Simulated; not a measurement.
Values are calculated unless marked as measured or tabulated.
All-electron atom: Mt in [Rn] 5f14 6d7 7s1 7d1 (a chosen configuration; the ground configuration is not known).

Code: a radial shooting solver on a logarithmic mesh with Libxc functionals. Model: scalar-relativistic Kohn-Sham, BLYP, spin-polarised, spherical densities, finite nucleus; open shells are filled with parallel spins first (spin-orbit coupling, left out, can overturn this in heavy ions); Fermi nuclear charge, rms radius 6.02 fm (estimated from 0.836 A^(1/3) + 0.57 fm).

Energy parts (eV):
total: -1186160.72
kinetic: 1534204.93
electron-nucleus: -3128626.23
Hartree: 425922.37
exchange-correlation: -17661.80

Orbitals (lengths in bohr, moments of r in powers of bohr):
| orbital | occ. | eigenvalue (eV) | <r^4> |
|---|---|---|---|
| 1s up | 1 | -178488.1 | 7.404e-08 |
| 1s down | 1 | -178488.1 | 7.404e-08 |
| 2s up | 1 | -35851.27 | 9.186e-06 |
| 2s down | 1 | -35851.18 | 9.186e-06 |
| 2p up | 3 | -27462.47 | 0.00001057 |
| 2p down | 3 | -27462.38 | 0.00001057 |
| 3s up | 1 | -9533.093 | 0.0003256 |
| 3s down | 1 | -9533.052 | 0.0003256 |
| 3p up | 3 | -7285.281 | 0.0004639 |
| 3p down | 3 | -7285.240 | 0.0004639 |
| 3d up | 5 | -5837.908 | 0.0003715 |
| 3d down | 5 | -5837.839 | 0.0003715 |
| 4s up | 1 | -2678.169 | 0.006120 |
| 4s down | 1 | -2678.085 | 0.006120 |
| 4p up | 3 | -1949.913 | 0.009645 |
| 4p down | 3 | -1949.836 | 0.009644 |
| 4d up | 5 | -1398.782 | 0.01174 |
| 4d down | 5 | -1398.691 | 0.01174 |
| 4f up | 7 | -875.2212 | 0.01092 |
| 4f down | 7 | -875.1341 | 0.01092 |
| 5s up | 1 | -674.3288 | 0.09089 |
| 5s down | 1 | -674.1351 | 0.09090 |
| 5p up | 3 | -434.0539 | 0.1633 |
| 5p down | 3 | -433.8788 | 0.1632 |
| 5d up | 5 | -236.3639 | 0.2888 |
| 5d down | 5 | -236.1838 | 0.2881 |
| 5f up | 7 | -55.2526 | 0.8782 |
| 5f down | 7 | -54.8910 | 0.8565 |
| 6s up | 1 | -117.5495 | 1.761 |
| 6s down | 1 | -116.8233 | 1.734 |
| 6p up | 3 | -56.4683 | 4.699 |
| 6p down | 3 | -55.1096 | 4.592 |
| 6d up | 5 | -11.7135 | 31.40 |
| 6d down | 2 | -9.8513 | 35.59 |
| 7s up | 1 | -13.3079 | 79.86 |
| 7s down | 0 | -11.6798 | 93.16 |
| 7p up | 0 | -4.4668 | 486.7 |
| 7p down | 0 | -3.7566 | 593.7 |
| 7d up | 1 | -0.6430 | 23730 |

The highest occupied level is 7d up at -0.643 eV. The configuration is held as typed, so some empty levels lie below it. The spin density at the nucleus is 1198 e/bohr^3 (1s 3, 2s -5, 3s 3, 4s 4, 5s 1, 6s -93, 7s 1286). Spin moment in Bohr magnetons: 5.

The calculation behind this took 0.85 s on one thread (processor not recorded).
